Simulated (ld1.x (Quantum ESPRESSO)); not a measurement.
Pseudopotential generation for Sb: PAW, BLYP, scalar-relativistic.

Sb (Z = 51), PAW, made with ld1.x (Quantum ESPRESSO) 7.5 (BLYP, scalar-relativistic). Core [Kr], reference 4d10 5s2 5p2.75 (charge +0.25). Waves: 5s (bound): rcut 1.55, rcutus 1.70 bohr; 5s channel at -0.05 Ry: rcut 1.55, rcutus 1.70 bohr; 5p (bound): rcut 0.80, rcutus 1.00 bohr; 5p channel at -0.05 Ry: rcut 0.80, rcutus 1.00 bohr; 4d (bound): rcut 1.00, rcutus 1.25 bohr; 4d channel at -1.95 Ry: rcut 1.00, rcutus 1.25 bohr. Local part: all-electron potential smoothed inside 0.90 bohr (lloc = -1). Core correction: Bessel-smoothed model core, default radius (core density twice the valence density). Augmentation charge: BESSEL, radius 0.60 bohr.

All-electron outer shells of the reference configuration (BLYP, scalar-relativistic, ld1.x):

```csv
shell,level (eV),outermost node (bohr),outermost maximum (bohr)
4s,-150.52,0.39,0.73
4p,-103.48,0.39,0.76
4d,-35.25,0.38,0.84
5s,-14.57,0.95,1.88
5p,-6.38,1.04,2.32
```

Problem. Is a potential produced?

Solution. No. ld1.x (Quantum ESPRESSO) 7.5 stopped with "run_pseudo: Errors in PS-KS equation": the pseudo-atom solver did not find the valence states with the expected number of nodes, which is the usual sign of a ghost state. The 5p radius of 1.00 bohr lies inside the outermost node of the all-electron wave at 1.04 bohr. Before that it printed "Warning: n=1, l=0 expected 0 nodes, found 1".

The calculation behind this lasted 1.1 s of wall time on one thread (processor not recorded).
